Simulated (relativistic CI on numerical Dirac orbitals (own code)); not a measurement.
# Energy levels of W⁹⁺

Method of calculation: Dirac-Coulomb-Breit CI, separate exchange-only KLI orbitals for each configuration, model QED, unscaled Slater integrals (own radial code, finite nucleus).

CI space (outside the closed core [Kr] 4d10): 4f14 5s2 5p3, 4f13 5s2 5p4, 4f14 5s 5p4, 4f14 5s2 5p2 5d, 4f13 5s2 5p3 5d, 4f14 5s 5p3 5d, 4f14 5s2 5p2 5f, 4f14 5s2 5p2 6s, 4f14 5s2 5p2 5g, 4f13 5s2 5p3 6s, 4f14 5s 5p3 5f, 4f14 5p4 5d, 4f14 5s2 5p 5d 6p, 4f14 5s2 5p2 6d, 4f14 5p4 6s, 4f14 5s2 5p2 7s, 4f13 5s2 5p3 7s, 4f14 5s2 5p2 8s, 4f14 5s 5p2 6s2, 4f14 5p5, 4f13 5p6, 4f13 5p5 5d, 4f14 5s2 5p 5d2, 4f14 5s2 5d3, 4f13 5s2 5p 5d3, 4f14 5s 5p 5d3, 4f14 5s2 5d2 5f, 4f14 5s2 5p 6s2, 4f14 5s2 5d 6s2, 4f13 5s2 5p 5d 6s2, 4f14 5s 5p 5d 6s2, 4f14 5s2 5f 6s2, 4f14 5p3 6s2, 4f13 5p4 6s2, 4f14 5p2 5d 6s2, 4f13 5p3 5d 6s2, 4f14 5p2 5f 6s2. Double excitations out of closed p, d and f shells are left out; levels of such configurations are missing from the list, as are those of other unlisted configurations, and high levels can miss mixing partners. Some configurations lack a partner that the ground configuration has and come out too high, among them 4f13 5s2 5p3 6s, 4f13 5s2 5p3 7s, 4f14 5s2 5p2 6s, 4f14 5s2 5p2 5g, 4f14 5s 5p3 5f.

The lowest level is 4f14 5s2 5p3 2P°_3/2, with 38 % of that term; Hund's rules for 4f14 5s2 5p3 give 4S° with J = 3/2, of which the calculation keeps J, while another term leads.

| No. | Configuration | Term | J | E (cm⁻¹) | % | Lifetime (s) | jj configuration (%) |
| --- | --- | --- | --- | --- | --- | --- | --- |
| 1 | 4f14 5s2 5p3 | 2P° | 3/2 | 0 | 38 |  | 5p3/2 (93) |
| 2 | 4f13 5s2 5p4 | 4G° | 11/2 | 39543 | 80 |  | 4f7/2^7 5p3/2^2 (98) |
| 3 | 4f13 5s2 5p4 | 2G° | 9/2 | 40947 | 48 | 1.06e+02 | 4f7/2^7 5p3/2^2 (99) |
| 4 | 4f13 5s2 5p4 | 2D° | 3/2 | 42120 | 66 |  | 4f7/2^7 5p3/2^2 (90) |
| 5 | 4f13 5s2 5p4 | 2F° | 7/2 | 43719 | 40 |  | 4f7/2^7 5p3/2^2 (90) |
| 6 | 4f13 5s2 5p4 | 2D° | 5/2 | 45269 | 45 |  | 4f7/2^7 5p3/2^2 (89) |
| 7 | 4f13 5s2 5p4 | 2F° | 5/2 | 57234 | 30 | 1.63e-02 | 4f5/2^5 4f7/2^8 5p3/2^2 (98) |
| 8 | 4f13 5s2 5p4 | 4D° | 1/2 | 59113 | 82 | 4.41e-03 | 4f5/2^5 4f7/2^8 5p3/2^2 (95) |
| 9 | 4f13 5s2 5p4 | 4D° | 3/2 | 59680 | 57 | 1.37e-02 | 4f5/2^5 4f7/2^8 5p3/2^2 (97) |
| 10 | 4f13 5s2 5p4 | 2G° | 9/2 | 63141 | 42 | 4.61e-03 | 4f5/2^5 4f7/2^8 5p3/2^2 (97) |
| 11 | 4f13 5s2 5p4 | 2F° | 7/2 | 65610 | 38 | 8.02e-03 | 4f5/2^5 4f7/2^8 5p3/2^2 (73) |
| 12 | 4f13 5s2 5p4 | 2F° | 7/2 | 72437 | 44 | 6.47e-03 | 4f7/2^7 5p3/2^2 (80) |
| 13 | 4f14 5s2 5p3 | 2D° | 3/2 | 79949 | 47 | 1.02e-04 | 5p1/2 5p3/2^2 (90) |
| 14 | 4f13 5s2 5p4 | 2F° | 5/2 | 91389 | 59 | 3.47e-03 | 4f5/2^5 4f7/2^8 5p3/2^2 (91) |
| 15 | 4f14 5s2 5p3 | 2D° | 5/2 | 97004 | 85 | 4.21e-04 | 5p1/2 5p3/2^2 (85) |
| 16 | 4f14 5s2 5p3 | 2P° | 1/2 | 115938 | 95 | 9.29e-05 | 5p1/2 5p3/2^2 (95) |
| 17 | 4f13 5s2 5p4 | 4D° | 7/2 | 134214 | 51 | 6.15e-05 | 4f7/2^7 5p1/2 5p3/2^3 (97) |
| 18 | 4f13 5s2 5p4 | 4F° | 9/2 | 137434 | 42 | 6.17e-05 | 4f7/2^7 5p1/2 5p3/2^3 (99) |
| 19 | 4f13 5s2 5p4 | 2D° | 5/2 | 142655 | 54 | 6.93e-05 | 4f7/2^7 5p1/2 5p3/2^3 (91) |
| 20 | 4f13 5s2 5p4 | 2G° | 7/2 | 147388 | 47 | 9.61e-05 | 4f7/2^7 5p1/2 5p3/2^3 (76) |
| 21 | 4f13 5s2 5p4 | 2G° | 9/2 | 149604 | 75 | 1.03e-04 | 4f7/2^7 5p1/2 5p3/2^3 (95) |
| 22 | 4f13 5s2 5p4 | 4G° | 5/2 | 149978 | 40 | 6.15e-05 | 4f5/2^5 4f7/2^8 5p1/2 5p3/2^3 (91) |
| 23 | 4f13 5s2 5p4 | 4G° | 7/2 | 154384 | 41 | 8.06e-05 | 4f5/2^5 4f7/2^8 5p1/2 5p3/2^3 (77) |
| 24 | 4f13 5s2 5p4 | 4F° | 3/2 | 156855 | 66 | 6.22e-05 | 4f5/2^5 4f7/2^8 5p1/2 5p3/2^3 (96) |
| 25 | 4f13 5s2 5p4 | 2H° | 11/2 | 157255 | 80 | 8.88e-05 | 4f7/2^7 5p1/2 5p3/2^3 (98) |
| 26 | 4f13 5s2 5p4 | 2F° | 5/2 | 160430 | 64 | 8.18e-05 | 4f7/2^7 5p1/2 5p3/2^3 (85) |
| 27 | 4f13 5s2 5p4 | 2P° | 3/2 | 164758 | 49 | 7.42e-05 | 4f7/2^7 5p1/2 5p3/2^3 (80) |
| 28 | 4f13 5s2 5p4 | 2D° | 5/2 | 171197 | 39 | 8.87e-05 | 4f5/2^5 4f7/2^8 5p1/2 5p3/2^3 (83) |
| 29 | 4f13 5s2 5p4 | 2F° | 7/2 | 171199 | 41 | 7.21e-05 | 4f5/2^5 4f7/2^8 5p1/2 5p3/2^3 (97) |
| 30 | 4f13 5s2 5p4 | 2H° | 9/2 | 174645 | 77 | 9.57e-05 | 4f5/2^5 4f7/2^8 5p1/2 5p3/2^3 (94) |
| 31 | 4f13 5s2 5p4 | 2D° | 3/2 | 180444 | 51 | 8.02e-05 | 4f5/2^5 4f7/2^8 5p1/2 5p3/2^3 (91) |
| 32 | 4f13 5s2 5p4 | 2P° | 1/2 | 189249 | 82 | 7.50e-05 | 4f5/2^5 4f7/2^8 5p1/2 5p3/2^3 (93) |
| 33 | 4f14 5s2 5p3 | 2P° | 3/2 | 202763 | 47 | 3.45e-05 | 5p3/2^3 (82) |
| 34 | 4f13 5s2 5p4 | 2F° | 7/2 | 260299 | 53 | 1.97e-05 | 4f7/2^7 5p3/2^4 (96) |
| 35 | 4f13 5s2 5p4 | 2F° | 5/2 | 274342 | 57 | 1.96e-05 | 4f5/2^5 4f7/2^8 5p3/2^4 (96) |
| 36 | 4f14 5s 5p4 | 4P | 5/2 | 317328 | 72 | 5.00e-10 | 5s 5p3/2^2 (83) |
| 37 | 4f14 5s 5p4 | 4P | 3/2 | 348428 | 23 | 2.49e-10 | 5s 5p3/2^2 (46) |
| 38 | 4f14 5s 5p4 | 4P | 1/2 | 362541 | 51 | 1.41e-10 | 5s 5p3/2^2 (74) |
| 39 | 4f14 5s2 5p2 5d | 4F | 3/2 | 379642 | 33 | 1.06e-10 | 5p1/2^2 5d3/2 (50) |
| 40 | 4f13 5s2 5p3 5d | 6P | 7/2 | 393420 | 37 | 3.35e-10 | 4f7/2^7 5p3/2 5d3/2 (84) |
| 41 | 4f14 5s2 5p2 5d | 4F | 5/2 | 394970 | 24 | 6.32e-11 | 5p1/2^2 5d5/2 (68) |
| 42 | 4f13 5s2 5p3 5d | 4P | 3/2 | 398842 | 29 | 1.03e-09 | 4f7/2^7 5p3/2 5d3/2 (73) |
| 43 | 4f13 5s2 5p3 5d | 4H | 11/2 | 401421 | 25 | 6.57e-10 | 4f7/2^7 5p3/2 5d3/2 (90) |
| 44 | 4f13 5s2 5p3 5d | 4H | 9/2 | 401915 | 17 | 5.15e-10 | 4f7/2^7 5p3/2 5d3/2 (93) |
| 45 | 4f13 5s2 5p3 5d | 4P | 5/2 | 402167 | 36 | 4.83e-10 | 4f7/2^7 5p3/2 5d3/2 (70) |
| 46 | 4f13 5s2 5p3 5d | 4H | 13/2 | 402172 | 27 | 1.60e-09 | 4f7/2^7 5p3/2 5d3/2 (78) |
| 47 | 4f13 5s2 5p3 5d | 2G | 7/2 | 403776 | 23 | 2.78e-10 | 4f7/2^7 5p3/2 5d3/2 (75) |
| 48 | 4f13 5s2 5p3 5d | 4P | 1/2 | 404070 | 38 | 1.40e-09 | 4f7/2^7 5p3/2 5d3/2 (74) |
| 49 | 4f13 5s2 5p3 5d | 4H | 9/2 | 406265 | 22 | 2.11e-10 | 4f7/2^7 5p3/2 5d3/2 (76) |
| 50 | 4f13 5s2 5p3 5d | 4D | 3/2 | 406398 | 22 | 5.33e-10 | 4f7/2^7 5p3/2 5d3/2 (56) |
| 51 | 4f13 5s2 5p3 5d | 4G | 5/2 | 407305 | 23 | 3.61e-10 | 4f7/2^7 5p3/2 5d3/2 (52) |
| 52 | 4f13 5s2 5p3 5d | 6H | 15/2 | 408556 | 43 | 1.26e-02 | 4f7/2^7 5p3/2 5d5/2 (93) |
| 53 | 4f13 5s2 5p3 5d | 4H | 11/2 | 409876 | 27 | 4.92e-10 | 4f7/2^7 5p3/2 5d3/2 (65) |
| 54 | 4f14 5s 5p4 | 2D | 3/2 | 410692 | 17 | 1.81e-10 | 5s 5p1/2 5p3/2^3 (28) |
| 55 | 4f13 5s2 5p3 5d | 4G | 7/2 | 412748 | 23 | 5.11e-10 | 4f7/2^7 5p3/2 5d3/2 (71) |
| 56 | 4f13 5s2 5p3 5d | 4D | 1/2 | 414190 | 40 | 6.89e-10 | 4f5/2^5 4f7/2^8 5p3/2 5d3/2 (49) |
| 57 | 4f13 5s2 5p3 5d | 4D | 7/2 | 414457 | 27 | 8.11e-10 | 4f7/2^7 5p3/2 5d3/2 (80) |
| 58 | 4f13 5s2 5p3 5d | 4G | 5/2 | 414503 | 22 | 3.67e-10 | 4f5/2^5 4f7/2^8 5p3/2 5d3/2 (46) |
| 59 | 4f13 5s2 5p3 5d | 4F | 5/2 | 416175 | 21 | 2.31e-10 | 4f7/2^7 5p3/2 5d3/2 (52) |
| 60 | 4f14 5s 5p4 | 4P | 3/2 | 416917 | 13 | 2.46e-10 | 4f7/2^7 5p3/2 5d5/2 (29) |
| 61 | 4f13 5s2 5p3 5d | 6H | 9/2 | 417890 | 16 | 2.23e-10 | 4f7/2^7 5p3/2 5d3/2 (49) |
| 62 | 4f13 5s2 5p3 5d | 4D | 5/2 | 419231 | 19 | 1.85e-10 | 4f7/2^7 5p3/2 5d3/2 (39) |
| 63 | 4f13 5s2 5p3 5d | 4F | 7/2 | 420343 | 21 | 4.94e-10 | 4f7/2^7 5p3/2 5d5/2 (74) |
| 64 | 4f13 5s2 5p3 5d | 4F | 3/2 | 420523 | 36 | 7.28e-10 | 4f5/2^5 4f7/2^8 5p3/2 5d3/2 (82) |
| 65 | 4f13 5s2 5p3 5d | 4G | 11/2 | 420569 | 29 | 1.54e-10 | 4f7/2^7 5p3/2 5d5/2 (88) |
| 66 | 4f13 5s2 5p3 5d | 2P | 1/2 | 421184 | 48 | 6.63e-10 | 4f5/2^5 4f7/2^8 5p3/2 5d3/2 (57) |
| 67 | 4f13 5s2 5p3 5d | 4F | 9/2 | 422231 | 24 | 3.07e-10 | 4f7/2^7 5p3/2 5d5/2 (72) |
| 68 | 4f13 5s2 5p3 5d | 4H | 13/2 | 422281 | 42 | 3.77e-09 | 4f7/2^7 5p3/2 5d5/2 (90) |
| 69 | 4f13 5s2 5p3 5d | 2H | 9/2 | 424171 | 21 | 2.73e-10 | 4f5/2^5 4f7/2^8 5p3/2 5d3/2 (58) |
| 70 | 4f13 5s2 5p3 5d | 4H | 7/2 | 424251 | 24 | 5.26e-10 | 4f5/2^5 4f7/2^8 5p3/2 5d3/2 (79) |

Energies count from the lowest computed level; ° marks odd parity; lifetimes are radiative, by E1, M1, E2, M2, E3 decay to levels of this space only; some are left blank where a channel outside the calculation adds to the decay or the decay crosses a small, uncertain gap. Filled j subshells are mostly left out of the jj labels.

The mean weight of the leading LS term, summed over parents, in these 70 levels is 42 %, and that of the leading jj configuration (from the same eigenvectors) 79 %, so jj coupling describes them better and the LS labels are nominal.

At this charge transitions that keep the count of f electrons are usually good to a few per cent. Levels and lines within the n = 5 or 6 shells can be off by up to 10 % or somewhat more, and those that change n by about 2 %, since core polarisation is missing. Levels that differ in their count of f electrons can be misplaced by several ten thousand cm⁻¹, since the correlation energy of f electrons is missing or only estimated; rates across such gaps can be off by orders of magnitude.

LS names give the leading component of a level, which can be under half, so a name can repeat, a term be missing and a line seem to break the LS rules.

Run time: the calculation behind this took 6.3 s (wall time) on one thread of Intel Xeon Platinum 8375C (Ice Lake). The host was shared with other jobs.
